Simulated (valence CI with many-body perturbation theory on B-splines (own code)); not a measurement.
# Cf84+: calculated level list

Calculated by valence CI with perturbative core correlation (CI+MBPT): four valence electrons over a frozen Dirac-Fock core [Ne], a basis of 11 s, 11 p, 10 d, 8 f, 5 g, 2 h functions for each j, with the one-electron correlation potential Σ1, the two-electron term Σ2, the three-electron term Σ3, Breit, model QED; selected CI, second order for the rest, scaled by the run's own slope (own B-spline code, finite nucleus).

The last digits are not significant, and no measured levels were compared; by estimate large intervals hold to a few tenths of a per cent, small ones and those within an open d or f shell to about a per cent. Among the levels kept, up to 600 cm⁻¹ of a level comes from second order outside the variational space, and about a tenth of that is noise between levels of different J, which matters for small intervals.

Levels 46 to 90 of 165, with energies above the lowest level, (3s^2 3p1/2^2) J=0. "Leading %" is the weight of the configuration and term that name the level; weights of strongly mixed levels are sums over their largest components and can fall short. In the jj column 3d3/2^4 stands for four electrons in 3d with j = 3/2. Lifetimes count E1, E2, E3, M1 and M2 decay at the calculated energies, and are blank where another channel may lead or the interval is too uncertain; long ones can be off by a factor of two.

| No. | Configuration | Term | J | E (eV) | Leading % | Leading jj | Lifetime | g |
| --- | --- | --- | --- | --- | --- | --- | --- | --- |
| 46 | 3s²3d² | ³F | 2 | 3595.8 | 36 | 3s^2 3d3/2^2 (51 %) | 9.59 fs | 0.877 |
| 47 | 3s²3d² | ³P | 0 | 3631.6 | 37 | 3s^2 3d3/2^2 (58 %) | 8.75 fs |  |
| 48 | 3s3p²3d | ⁵D | 4 | 3717.8 | 46 | 3s 3p1/2 3p3/2 3d5/2 (99 %) | 5.92 ps | 1.365 |
| 49 | 3s3p3d² | ⁵G° | 2 | 3738.6 | 29 | 3s 3p1/2 3d3/2^2 (66 %) | 679 fs | 0.743 |
| 50 | 3s3p²3d | ³P | 2 | 3747.8 | 34 | 3s 3p1/2 3p3/2 3d5/2 (97 %) | 211 fs | 1.341 |
| 51 | 3s3p²3d | ³G | 5 | 3750.2 | 64 | 3s 3p1/2 3p3/2 3d5/2 (100 %) | 21.6 ps | 1.245 |
| 52 | 3s3p²3d | ³F | 3 | 3760.7 | 38 | 3s 3p1/2 3p3/2 3d5/2 (98 %) | 485 fs | 1.306 |
| 53 | 3p³3d | ³P° | 0 | 3766.1 | 45 | 3p1/2^2 3p3/2 3d3/2 (69 %) | 254 fs |  |
| 54 | 3s3p3d² | ⁵G° | 3 | 3771.3 | 12 | 3s 3p1/2 3d3/2^2 (59 %) | 507 fs | 0.989 |
| 55 | 3s3p3d² | ⁵G° | 2 | 3772.2 | 24 | 3s 3p1/2 3d3/2^2 (49 %) | 70.0 fs | 0.802 |
| 56 | 3s3p²3d | ³D | 3 | 3775.8 | 59 | 3s 3p1/2 3p3/2 3d5/2 (96 %) | 216 fs | 1.260 |
| 57 | 3p³3d | ³D° | 1 | 3777.5 | 29 | 3p1/2^2 3p3/2 3d3/2 (83 %) | 111 fs | 1.017 |
| 58 | 3s3p²3d | ³P | 1 | 3779.4 | 33 | 3s 3p1/2 3p3/2 3d5/2 (99 %) | 452 fs | 1.158 |
| 59 | 3s3p²3d | ³F | 4 | 3782.1 | 42 | 3s 3p1/2 3p3/2 3d5/2 (96 %) | 332 fs | 1.159 |
| 60 | 3s3p²3d | ¹D | 2 | 3787.4 | 34 | 3s 3p1/2 3p3/2 3d5/2 (96 %) | 140 fs | 1.099 |
| 61 | 3p³3d | ³F° | 3 | 3795.1 | 16 | 3p1/2^2 3p3/2 3d3/2 (58 %) | 29.3 fs | 1.019 |
| 62 | 3s3p²3d | ³D | 3 | 3795.5 | 31 | 3s 3p1/2 3p3/2 3d5/2 (84 %) | 49.1 fs | 1.163 |
| 63 | 3s3p²3d | ³F | 4 | 3798.9 | 48 | 3s 3p1/2 3p3/2 3d5/2 (84 %) | 82.3 fs | 1.144 |
| 64 | 3s3p²3d | ³P | 1 | 3802.7 | 19 | 3s 3p1/2 3p3/2 3d5/2 (84 %) | 110 fs | 1.049 |
| 65 | 3s3p²3d | ³D | 2 | 3820.0 | 14 | 3s 3p1/2 3p3/2 3d5/2 (71 %) | 148 fs | 1.165 |
| 66 | 3s3p²3d | ³D | 1 | 3821.4 | 26 | 3s 3p1/2 3p3/2 3d5/2 (91 %) | 227 fs | 1.198 |
| 67 | 3s3p²3d | ¹F | 3 | 3821.5 | 31 | 3s 3p1/2 3p3/2 3d5/2 (82 %) | 40.7 fs | 1.112 |
| 68 | 3s3p²3d | ³P | 0 | 3824.9 | 52 | 3s 3p1/2 3p3/2 3d5/2 (95 %) | 208 fs |  |
| 69 | 3s3p3d² | ³D° | 1 | 3835.0 | 35 | 3s 3p1/2 3d3/2^2 (97 %) | 22.2 fs | 0.720 |
| 70 | 3s3p3d² | ³P° | 0 | 3836.2 | 36 | 3s 3p1/2 3d3/2^2 (69 %) | 19.0 fs |  |
| 71 | 3s3p²3d | ³D | 2 | 3837.3 | 33 | 3s 3p1/2 3p3/2 3d5/2 (99 %) | 25.4 fs | 1.157 |
| 72 | 3s3p3d² | ³P° | 1 | 3846.2 | 24 | 3s 3p1/2 3d3/2^2 (86 %) | 19.5 fs | 1.142 |
| 73 | 3s3p3d² | ³D° | 2 | 3850.9 | 15 | 3s 3p1/2 3d3/2^2 (83 %) | 14.0 fs | 1.109 |
| 74 | 3s²3d² | ³F | 3 | 3871.7 | 62 | 3s^2 3d3/2 3d5/2 (62 %) | 16.4 fs | 1.061 |
| 75 | 3s²3d² | ¹G | 4 | 3882.1 | 62 | 3s^2 3d3/2 3d5/2 (80 %) | 20.1 fs | 1.047 |
| 76 | 3s²3d² | ³P | 2 | 3884.6 | 34 | 3s^2 3d3/2 3d5/2 (68 %) | 16.2 fs | 1.151 |
| 77 | 3s²3d² | ³P | 1 | 3890.7 | 75 | 3s^2 3d3/2 3d5/2 (75 %) | 17.0 fs | 1.458 |
| 78 | 3s3p3d² | ⁵G° | 3 | 4058.7 | 30 | 3s 3p1/2 3d3/2 3d5/2 (94 %) | 646 fs | 1.092 |
| 79 | 3p³3d | ³F° | 4 | 4062.5 | 31 | 3p1/2^2 3p3/2 3d5/2 (62 %) | 159 fs | 1.175 |
| 80 | 3s3p3d² | ⁵D° | 2 | 4064.1 | 17 | 3s 3p1/2 3d3/2 3d5/2 (80 %) | 345 fs | 1.216 |
| 81 | 3s3p3d² | ⁵D° | 1 | 4073.4 | 36 | 3s 3p1/2 3d3/2 3d5/2 (97 %) | 611 fs | 1.752 |
| 82 | 3s3p3d² | ⁵G° | 4 | 4076.7 | 32 | 3s 3p1/2 3d3/2 3d5/2 (82 %) | 389 fs | 1.127 |
| 83 | 3p²3d² | ³F | 2 | 4082.2 | 41 | 3p1/2^2 3d3/2^2 (99 %) | 2.54 ps | 0.759 |
| 84 | 3p³3d | ³D° | 2 | 4085.9 | 18 | 3p1/2^2 3p3/2 3d5/2 (64 %) | 109 fs | 1.179 |
| 85 | 3p³3d | ³D° | 3 | 4100.3 | 19 | 3p1/2^2 3p3/2 3d5/2 (55 %) | 183 fs | 1.192 |
| 86 | 3s3p3d² | ³G° | 3 | 4101.6 | 35 | 3s 3p1/2 3d3/2 3d5/2 (93 %) | 288 fs | 0.995 |
| 87 | 3s3p3d² | ³G° | 5 | 4102.5 | 33 | 3s 3p1/2 3d3/2 3d5/2 (100 %) | 782 fs | 1.093 |
| 88 | 3s3p3d² | ³H° | 4 | 4107.4 | 46 | 3s 3p1/2 3d3/2 3d5/2 (94 %) | 282 fs | 0.928 |
| 89 | 3s3p3d² | ³D° | 2 | 4112.1 | 24 | 3s 3p1/2 3d3/2 3d5/2 (98 %) | 358 fs | 1.020 |
| 90 | 3p³3d | ¹P° | 1 | 4118.5 | 20 | 3p1/2^2 3p3/2 3d5/2 (71 %) | 183 fs | 1.126 |

Where two levels of one J and parity lie close, their mixing, g and order are uncertain.

Time and hardware: the calculation behind this took 3.2 min of wall time on one thread of Intel Xeon Platinum 8175M (Skylake/Cascade Lake). The host was shared with other jobs.
